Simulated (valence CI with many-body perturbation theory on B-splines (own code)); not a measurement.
Pa59+ in brief

Method: valence CI with perturbative core correlation (CI+MBPT): four valence electrons over a frozen Dirac-Fock core [Ar] 3d10, radial functions for each j: 11 s, 11 p, 10 d, 8 f, 5 g, 2 h, with the one-electron correlation potential Σ1, the two-electron term Σ2, the three-electron term Σ3, Breit, model QED; selected CI, second order for the rest, scaled by the run's own slope (own B-spline code, finite nucleus).

No measured spectrum was set against this ion. As an estimate, large intervals hold to a few tenths of a per cent, small ones and those within an open d or f shell to about a per cent. Among the levels kept, up to 430 cm⁻¹ of a level comes from second order outside the variational space, and about a tenth of that is noise between levels of different J, which matters for small intervals.

Levels are named by their leading jj configuration (3d3/2^4 stands for four electrons in 3d with j = 3/2), which in mixed levels can hold well under half, so a name can repeat and another be missing.

Rates and lifetimes use the calculated energies. Strong lines usually hold to 10 to 20 %, long lifetimes can be off by a factor of two.

Problem. What is the ground level?

Solution. (4s^2 4p1/2^2) J=0, composition 68 % 4s2.4p2 3P + 32 % 4s2.4p2 1S.

Problem. What is the ionisation energy?

Solution. 4078.9 eV; NIST lists 4077 ± 7 eV (theoretical).

Problem. How well does LS coupling describe the low levels?

Solution. Among the lowest 20 levels the leading LS term, summed over configurations, holds 59 % on average. For single configurations the figures are 58 % in LS and 97 % in jj coupling. Terms mix most in the J = 2 level at 5869.8 × 10³ cm⁻¹, where the leading one holds 27 %.

Problem. Where does the other parity begin?

Solution. At (4s 4p1/2^2 4p3/2) J=2, 3478.3 × 10³ cm⁻¹.

Problem. Name the longest-lived excited levels whose lifetime is computed, and their main decay.

Solution. (4s^2 4p1/2 4p3/2) J=2 at 2364.7 × 10³ cm⁻¹ lives 81.1 ns, mostly by E2 to (4s^2 4p1/2^2) J=0; (4s^2 4p1/2 4p3/2) J=1 at 2318.9 × 10³ cm⁻¹ lives 6.91 ns, mostly by M1 to (4s^2 4p1/2^2) J=0; (4s^2 4p3/2 4d5/2) J=4 at 6915.9 × 10³ cm⁻¹ lives 4.00 ns, mostly by M1 to (4s^2 4p1/2 4d5/2) J=3.

A run of the calculation behind this needed 2.2 min of wall time on one thread of Arm Neoverse V2. The host was shared with other jobs, which can slow a run.
